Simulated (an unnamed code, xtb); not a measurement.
**Relative energy of two structures of C2H3AlF+**

Structure X: a singlet given by its coordinates. Structure Y: a singlet given by its coordinates. Both are isolated ions in the gas phase, relaxed with BLYP-D3(BJ)/def2-SVP.

X (Å):

```xyz
7

C     0.9663   -1.5559   -2.1253
C    -0.1330   -1.0508   -1.5145
Al   -1.8665   -1.8285   -1.7024
F    -3.3464   -2.5097   -1.8750
H     1.9435   -1.0619   -1.9786
H     0.9698   -2.4446   -2.7761
H    -0.0761   -0.1541   -0.8712
```

Close contacts (Å): C1–C2 1.36, C2–Al3 1.91, Al3–F4 1.64, C1–H5 1.10, C1–H6 1.10, C2–H7 1.11.

Y (Å):

```xyz
7

C    -0.0555   -2.6777   -1.3053
C    -0.5064   -2.5185   -2.4410
Al   -0.1710   -0.3499   -1.8856
F     0.4522   -0.0711   -0.3795
H     0.3454   -2.8039   -0.2976
H    -0.9184   -2.5908   -3.4508
H    -0.6454    0.4142   -3.1558
```

Close contacts (Å): C1–C2 1.23, C1–Al3 2.40, C2–Al3 2.26, Al3–F4 1.65, C1–H5 1.09, C2–H6 1.09, Al3–H7 1.56.

Quicker runs give these differences E(Y) − E(X): GFN2-xTB +32.9 kJ/mol; HF/STO-3G +161.6 kJ/mol (at GFN2-xTB geometries); r2SCAN-D4/def2-SVP +98.7 kJ/mol (at GFN2-xTB geometries).

**Question.** Estimate E(Y) − E(X) at the level CCSD(T)/def2-TZVP.

**Answer.** Calculated at CCSD(T)/def2-TZVP: E(Y) − E(X) = +72.0 kJ/mol, so structure X lies lower.

How the difference moves with the method:

| level | geometry | E(Y) − E(X) (kJ/mol) | departure from the last row (kJ/mol) | job, with rough time for the two |
| --- | --- | --- | --- | --- |
| GFN2-xTB | GFN2-xTB | +32.9 | −39.1 | optimisation |
| HF/STO-3G | GFN2-xTB | +161.6 | +89.6 | single point, 1.2 s |
| r2SCAN-D4/def2-SVP | GFN2-xTB | +98.7 | +26.7 | single point, 7.2 s |
| BLYP-D3(BJ)/def2-SVP | BLYP-D3(BJ)/def2-SVP | +91.9 | +19.9 | optimisation, 70 s |
| HF/def2-TZVP | BLYP-D3(BJ)/def2-SVP | +70.1 | −1.9 | part of the CCSD(T) run |
| MP2/def2-TZVP | BLYP-D3(BJ)/def2-SVP | +70.5 | −1.5 | part of the CCSD(T) run |
| CCSD(T)/def2-TZVP | BLYP-D3(BJ)/def2-SVP | +72.0 |  | single point, 2.2 min |

The levels shown agree on the order. The largest departure from CCSD(T)/def2-TZVP is that of HF/STO-3G, 89.6 kJ/mol.

With harmonic frequencies from BLYP-D3(BJ)/def2-SVP (ideal gas, rigid rotor, one conformer each, 298.15 K, 1 atm): the zero-point term adds −16.3 kJ/mol; ΔH is +58.0 and ΔG +53.4 kJ/mol.

The correlated steps freeze 8 core orbitals. Programs: unnamed code, xtb 6.7.1; the last row on 1 thread of AMD EPYC (Zen 3) on a shared host.
